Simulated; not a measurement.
`NB(Cl)CF` + `CBC(C)C` → `CB(Cl)CF` + `CC(C)BN`  (redistribution)

Program: an electronic-structure code. Geometries: PBE0-D4/def2-TZVP. ΔE: electronic, gas phase. CCSD(T)/CBS is the MP2 limit (def2-TZVPP, def2-QZVPP) plus CCSD(T) − MP2 in def2-TZVPP, frozen cores. One conformer a species, not always the lowest.

```tsv
species	CCSD(T)/CBS(def2) energy (Eh)
`NB(Cl)CF`	-679.61374
`CBC(C)C`	-183.62972
`CB(Cl)CF`	-663.52447
`CC(C)BN`	-199.72955
```

Question: Work out ΔE.

Answer: ΔE = (-663.52447) + (-199.72955) − (-679.61374) − (-183.62972) = -0.01056 Eh = -6.6 kcal/mol.

Largest T1 diagnostic among the species: 0.011.

At CCSD(T), def2-SVP lies −0.9 kcal/mol from the extrapolated value and def2-TZVPP −0.3 kcal/mol. In def2-TZVPP, CCSD(T) changes the Hartree–Fock value by −1.1 kcal/mol (the triples alone add −0.3 kcal/mol) and MP2 changes it by −1.1 kcal/mol.

Wall times of runs on species here: PBE0-D4/def2-TZVP vibrational analysis (4 runs), 1.8 to 4.8 min each. They ran on 2 to 4 threads of Arm Neoverse V1 or Intel Xeon Platinum 8488C (where recorded), plus one NVIDIA H100 GPU for one of the runs. Some shared hosts and GPUs; development build.
